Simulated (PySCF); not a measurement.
Isomers of H8OSi3. All species are isolated molecules in the gas phase. One relaxed conformer stands for each flexible species; it need not be the lowest. Strings in code marks are SMILES.

These are M06-2X/def2-TZVP // PBE0-D3(BJ)/def2-TZVP (PySCF) values and carry that method's errors. Excitations are Tamm–Dancoff values on a coarser integration grid. The basis has no diffuse functions, so Rydberg states are missing or too high.

| species | S1–T1 gap (TDA) (eV) | HOMO–LUMO gap (eV) | HOMO (eV) |
|---|---|---|---|
| `[SiH3][SiH](O)[SiH3]` (H–O–Si–Si torsion 57°) | 0.58 | 8.62 | -8.60 |
| `[SiH3]O[SiH2][SiH3]` (Si–O–Si–Si torsion 9°) | 0.63 | 9.26 | -9.04 |
| `[SiH2]([SiH3])[SiH2]O` (H–O–Si–Si torsion 178°, O–Si–Si–Si torsion 51°) | 0.60 | 9.02 | -8.78 |
